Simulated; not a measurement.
Total energies of BeMe(OMe) (C₂H₆BeO) from the program at PBE0-D4/def2-TZVP, gas phase (1 Eh = 27.2114 eV = 2625.5 kJ/mol). The reference geometry is relaxed at r2SCAN-D4/def2-TZVP.

```csv
state,geometry,energy (Eh)
charge 0 singlet,reference,-169.70179
charge 1 doublet,reference,-169.31883
charge 1 doublet,relaxed at r2SCAN-D4/def2-TZVP,-169.33524
free Be atom (singlet),–,-14.63549
free C atom (triplet),–,-37.80537
free H atom (doublet),–,-0.50104
free O atom (triplet),–,-75.01860
```

Question: Work out the vertical ionisation energy to the doublet.

Answer: E(charge 1 doublet) − E(charge 0 singlet) = -169.31883 − (-169.70179) = 0.38296 Eh = 10.42 eV. For comparison, −ε of the highest occupied level is 8.24 eV at this level, 2.18 eV less.

Question: How much does the charge 1 doublet relax, and what is the adiabatic ionisation energy?

Answer: Relaxation: -169.31883 − (-169.33524) = 0.01641 Eh = 0.45 eV. Adiabatic ionisation energy: 0.36655 Eh = 9.97 eV, without zero-point energy. 

Question: What is the binding energy per atom against free atoms?

Answer: Atoms: 1 × (-14.63549) + 2 × (-37.80537) + 6 × (-0.50104) + 1 × (-75.01860) = -168.27107 Eh. Binding: -168.27107 − (-169.70179) = 1.43072 Eh = 38.93 eV, or 3.89 eV for each of 10 atoms (no zero-point energy, no counterpoise term).

Time and hardware: 3 timed runs behind this (PBE0-D4/def2-TZVP single point; inputs of 10 atoms) needed 2.7 to 7.5 s of wall time each, on 4 threads of Arm Neoverse V1. Launch command: `dft run in.yaml --threads 4 --pin off --events-out ev --progress --plain --max-ram 3916MiB`. The hosts were shared with other jobs. The program was a development build.
